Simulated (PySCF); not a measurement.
C3H2N (SMILES [CH]=CC#N), doublet (typed; the unrestricted solution is spin-contaminated), geometry from GFN2-xTB; HF/6-31G*, TDA (PySCF).

Starting point, a job that works:

PySCF was given this input:
```python
from pyscf import gto, scf, tdscf

mol = gto.Mole()
mol.atom = '''
    C    -0.113138   -1.673188    0.009367
    C     0.548551   -0.556984   -0.005074
    C    -0.072797    0.716799   -0.002318
    H     0.061678   -2.721787    0.011804
    H     1.644219   -0.484411   -0.020722
    N    -0.554513    1.755205   -0.000419
'''
mol.basis = '6-31g*'
mol.charge = 0
mol.spin = 1
mol.verbose = 3
mol.build()

mf = scf.UHF(mol)
mf.kernel()
td = mf.TDA()
td.nstates = 5
td.kernel()
td.analyze()
```

It converges to -169.12228 Eh.

Edit:
```diff
 mf.kernel()
-td = mf.TDA()
+td = mf.TDDFT_TDA()
 td.nstates = 5
```

**Question.** Predict the outcome of the edited job.

**Answer.** The class name is misspelt. The run stops with an error: `AttributeError: 'UHF' object has no attribute 'TDDFT_TDA'`.

Edit:
```diff
 td.nstates = 5
+td.max_cycle = 1
 td.kernel()
```

**Question.** Predict the outcome of the edited job.

**Answer.** td.max_cycle is too small. The run doesn't converge: `TD-SCF states [0, 1, 2, 3, 4] not converged.`.

Edit:
```diff
 td.nstates = 5
+td.analyze()
 td.kernel()
-td.analyze()
```

**Question.** What happens when this is run?

**Answer.** td.analyze() was called ahead of td.kernel(). The run stops with an error: `TypeError: unsupported operand type(s) for *: 'NoneType' and 'float'`.
